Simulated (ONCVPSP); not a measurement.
# Which change was made? (Ac, ONCV)

* Element: Ac
* Generator: ONCVPSP 4.0.1
* Type: optimised norm-conserving Vanderbilt (ONCV)
* Functional: LDA (Perdew-Wang 92)
* Relativity: fully relativistic
* Frozen core: [Xe] 4f14 5d10
* Valence charge: 11
* Reference configuration: 6s2 6p6 6d1 7s1 (charge +1)
* Partial waves: 6s+7s: rc 2.60 bohr, ncon 4, nbas 9, qcut 5.4 1/bohr, 2 projectors; 6p: rc 2.20 bohr, ncon 4, nbas 8, qcut 4 1/bohr, 3 projectors, debl 0.5 Ha; 6d: rc 4.00 bohr, ncon 4, nbas 9, qcut 3.6 1/bohr, 2 projectors, debl 2.6 Ha; f scattering state at 0.34 Ha: rc 4.15 bohr, ncon 4, nbas 9, qcut 2.6 1/bohr, 1 projector
* Local potential: polynomial inside 1.45 bohr (lpopt 3, dvloc0 2 Ha)
* Core correction: Teter function fitted to the true core (icmod 2), fcfact 0.2

Open shells are filled in proportion to 2j + 1.

In the p channel the program set the typed energies aside and used -0.892, 0.250, 0.750 Ha (j = l + 1/2; the other j can differ). In the f channel the program set the typed energies aside and used -0.203 Ha (j = l + 1/2; the other j can differ).

Cutoffs, loose and tight: the cutoffs (Ha) at which the residual kinetic energy of the hardest occupied pseudo-wave falls to 1 and 0.1 mHa per electron. They do not see the model core or the augmentation charge, which bear on the density cutoff. Test errors are all-electron minus pseudo excitation energies from the reference, over the configurations 6s2 6p6 6d1 7s2; 6s2 6p6 6d1 7s0; 6s2 6p6 6d0 7s0; 6s2 6p6 6d1 7s1 7p1; variants that change the core or the reference have their own tests. The largest error is taken over the tests solved by every variant that gives reliable tests at all, those not shown here included: 6s2 6p6 6d0 7s0; 6s2 6p6 6d1 7s0; 6s2 6p6 6d1 7s1 7p1.

The base gives: outcome: generated, projector energies reset by the program; cutoff, loose: 10 Ha; cutoff, tight: 39 Ha; bound ghosts: none; GHOST(+) flags above zero: s, p3/2, f7/2, p1/2, f5/2; largest test error (meV): +3.9.

(1) After one change the result is: outcome: generated, projector energies reset by the program; cutoff, loose: 34 Ha; cutoff, tight: 43 Ha; bound ghosts: none; GHOST(+) flags above zero: s, p3/2, d5/2, f7/2, p1/2, d3/2, f5/2; largest test error (meV): +67. Which change was it?
A. s: qcut 3.6; p: qcut 2.7; d: qcut 2.4; f: qcut 1.8
B. s: qcut 7.9; p: qcut 5.9; d: qcut 5.3; f: qcut 3.8
C. s: qcut 6.1; p: qcut 4.5; d: qcut 4.1; f: qcut 2.9

Answers

(1) A. The others give: s: qcut 7.9; p: qcut 5.9; d: qcut 5.3; f: qcut 3.8 → outcome: failed: ERROR pspot: first pseudo wave function has node, program will stop | s: qcut 6.1; p: qcut 4.5; d: qcut 4.1; f: qcut 2.9 → outcome: generated, projector energies reset by the program; cutoff, loose: 10 Ha; cutoff, tight: 32 Ha; bound ghosts: none; GHOST(+) flags above zero: s, p3/2, f7/2, p1/2, f5/2; largest test error (meV): -1.5.

Time and hardware: 4 timed runs behind this (1 unconverged or failed) lasted 0.33 to 12 s of wall time each, on one thread (processor not recorded).
